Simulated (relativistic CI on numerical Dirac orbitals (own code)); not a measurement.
Md64+: computed level list

Method of calculation: Dirac-Coulomb-Breit CI, separate exchange-only KLI orbitals for each configuration, model QED, unscaled Slater integrals (own radial code, finite nucleus).

CI space (outside the closed core [Ar] 3d10): 4s2 4p6 4d, 4s2 4p6 4f, 4s2 4p5 4d2, 4s2 4p5 4d 4f, 4s 4p6 4d2, 4s 4p6 4d 4f, 4s2 4p6 5s, 4s2 4p6 5p, 4s2 4p6 5d, 4s2 4p5 4d 5s, 4p6 4d2 4f, 4s2 4p6 5f, 4s 4p6 4f 5s, 4s2 4p5 4d 5p, 4s2 4p6 5g, 4s2 4p5 4d 5d, 4s 4p6 4d 5s, 4p6 4d3, 4p5 4d4, 4p5 4d3 4f, 4p6 4d 4f2, 4p6 4f3, 4p5 4d2 4f2, 4p5 4d 4f3, 4p6 4f2 5s, 4s 4p6 4f2, 4s 4p5 4f3, 4s 4p6 4f 5p, 4s 4p5 4f2 5p, 4p6 4f2 5p. Double excitations out of closed p, d and f shells are left out; levels of such configurations are missing from the list, as are those of other unlisted configurations, and high levels can miss mixing partners. These lack a partner that the ground configuration has and come out too high: 4s2 4p5 4d 5s, 4s2 4p5 4d 5p, 4s2 4p5 4d 5d, 4s2 4p6 5d, 4s2 4p6 5f.

The lowest level is 4s2 4p6 4d 2D_3/2, with 100 % of that term; Hund's rules for 4s2 4p6 4d give 2D with J = 3/2, in agreement.

```csv
No.,Configuration,Term,J,E (10³ cm⁻¹),%,Next component (%)
1,4s2 4p6 4d,2D,3/2,0.0,100,
2,4s2 4p6 4d,2D,5/2,788.4,100,
3,4p5 4d2(3F),4D°,3/2,2061.4,35,26 4F°
4,4p5 4d2(3F),4D°,1/2,2088.4,78,20 2P°
5,4p5 4d2(3F),4F°,5/2,2110.0,32,24 2D°
6,4p5 4d2(3F),2G°,7/2,2121.9,35,28 4G°
7,4p5 4d2(1S),2P°,3/2,2235.8,35,19 4P°
8,4p5 4d2(3F),4D°,5/2,2810.1,47,21 4P°
9,4p5 4d2(3F),4G°,9/2,2847.0,69,20 2G°
10,4p5 4d2(3F),4F°,7/2,2860.7,42,32 4D°
11,4p5 4d2(3F),4D°,3/2,2888.5,47,34 2D°
12,4p5 4d2(3P),4P°,5/2,2892.9,37,34 2F°
13,4p5 4d2(1G),2H°,11/2,2904.8,74,25 4G°
14,4p5 4d2(3F),2G°,7/2,2912.9,45,30 2F°
15,4p5 4d2(3P),2S°,1/2,2942.2,35,30 4P°
16,4p5 4d2(1G),2F°,7/2,2975.0,33,33 2G°
17,4p5 4d2(3P),4D°,5/2,2979.0,46,40 2D°
18,4p5 4d2(3P),4S°,3/2,2998.3,38,28 2D°
19,4p5 4d2(1G),2G°,9/2,3007.0,65,20 2H°
20,4p5 4d2(1G),2F°,5/2,3052.4,50,37 4s2 4p6 4f 2F°
21,4p5 4d2(3F),2D°,3/2,3168.8,46,25 4F°
22,4p5 4d2(3P),2P°,1/2,3238.0,74,20 4D°
23,4s2 4p6 4f,2F°,5/2,3460.3,61,29 4s2 4p5 4d2 2F°
24,4s2 4p6 4f,2F°,7/2,3487.1,80,10 4s2 4p5 4d2 2F°
25,4p5 4d2(3F),4G°,11/2,3630.4,74,25 2H°
26,4p5 4d2(1D),2D°,5/2,3669.6,53,19 2F°
27,4p5 4d2(3F),4F°,9/2,3692.7,51,42 2G°
28,4p5 4d2(1D),2F°,7/2,3736.2,46,39 4D°
29,4p5 4d2(1D),2P°,1/2,3745.5,59,26 2S°
30,4p5 4d2(1S),2P°,3/2,3870.0,55,23 2D°
31,4p5 4d2(3F),2F°,7/2,3903.8,41,25 4D°
32,4p5 4d2(3P),2P°,3/2,3996.6,56,17 2D°
33,4p5 4d2(3F),2D°,5/2,4022.0,57,14 2F°
34,4s2 4p5 4d 4f,4G,5/2,5211.0,84,12 2F
35,4s2 4p5 4d 4f,2I,11/2,5302.7,47,33 4I
36,4s2 4p5 4d 4f,4G,7/2,5309.3,38,33 4H
37,4s2 4p5 4d 4f,4F,3/2,5332.6,35,26 2D
38,4s2 4p5 4d 4f,4D,1/2,5339.7,64,32 2P
39,4s2 4p5 4d 4f,4H,9/2,5351.2,31,30 2H
40,4s2 4p5 4d 4f,2D,5/2,5352.0,29,27 4F
41,4s2 4p5 4d 4f,2F,7/2,5379.4,31,27 2G
42,4s2 4p5 4d 4f,4F,3/2,5409.3,68,15 4D
43,4s2 4p5 4d 4f,4F,5/2,5421.9,34,27 4G
44,4s2 4p5 4d 4f,2H,9/2,5464.4,38,29 4H
45,4s2 4p5 4d 4f,4G,7/2,5478.9,32,25 2G
```

Energies count from the lowest computed level; ° marks odd parity. Percentages are summed over parent terms; the parents shown are those of the largest component, closed shells are left out there.

The mean weight of the leading LS term, summed over parents, in these 45 levels is 52 %, and that of the leading jj configuration (from the same eigenvectors) 96 %, so jj coupling describes them better and the LS labels are nominal.

At this charge energies of transitions that change n are usually good to better than 1 %, and those within a shell (Δn = 0) to a few per cent.

LS names give the leading component of a level, which can be under half, so a name can repeat, a term be missing and a line seem to break the LS rules.

Run time: the calculation behind this took 11 s (wall time) on one thread of Intel Xeon 6975P-C (Granite Rapids). The host was shared with other jobs.
